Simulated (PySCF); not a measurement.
These 2 structures share the formula C3H4GeO. The calculation used PBE0-D3(BJ)/def2-SVP geometry optimisation, gas phase (PySCF 2.14.0). Energies are electronic, without zero-point or thermal terms, for one conformer each. No frequencies were run at this level. Point groups hold within 0.08 Å.

Question: Rank from lowest to highest electronic energy at this level (kcal/mol).
A. `C#C[C](=O)[GeH3]`
B. `[CH:1]#[C:2][GeH2:3][CH:4]=[O:5]` with C2–Ge3–C4–O5 -166°

Answer: B (0.0), A (1.7).

Neighbours under 2.5 kcal/mol apart (C#[C][GeH2][CH]=O and C#C[C](=O)[GeH3]) can change places with a better method, another conformer or zero-point energy.

| SMILES | E (Eh) | E rel (kcal/mol) | dipole (D) | point group | A, B, C (MHz) |
| --- | --- | --- | --- | --- | --- |
| C#[C][GeH2][CH]=O | -2267.96269 | 0.0 | 2.07 | C1 | 8218, 1848, 1543 |
| C#C[C](=O)[GeH3] | -2267.95990 | 1.7 | 2.70 | near Cs | 5674, 1959, 1483 |

How do the relative energies change in single points at PBE0/6-31G* (no added dispersion term) on the same geometries?

| SMILES | PBE0-D3(BJ)/def2-SVP (kcal/mol) | PBE0/6-31G* (kcal/mol) | shift |
| --- | --- | --- | --- |
| C#[C][GeH2][CH]=O | 0.0 | 0.0 | 0.0 |
| C#C[C](=O)[GeH3] | 1.7 | 2.6 | +0.9 |

Each column counts from its own lowest isomer. The order is unchanged; the largest shift is 0.9 kcal/mol.

As an exercise, what shares would exp(−E/RT) give at 298.15 K from these electronic energies alone (no entropy, no degeneracies)?

RT = 0.592 kcal/mol: C#[C][GeH2][CH]=O 95.0 %, C#C[C](=O)[GeH3] 5.0 %.

Wall times with 9 atoms in the input: PBE0/6-31G* NMR shielding (2 runs), 8.5 to 8.6 s each; PBE0-D3(BJ)/def2-SVP geometry optimisation (2 runs), 28 to 97 s each. They ran on one thread of Arm Neoverse V1. The times give a sense of scale, and aren't a controlled comparison. The hosts were shared, so the times are rough.
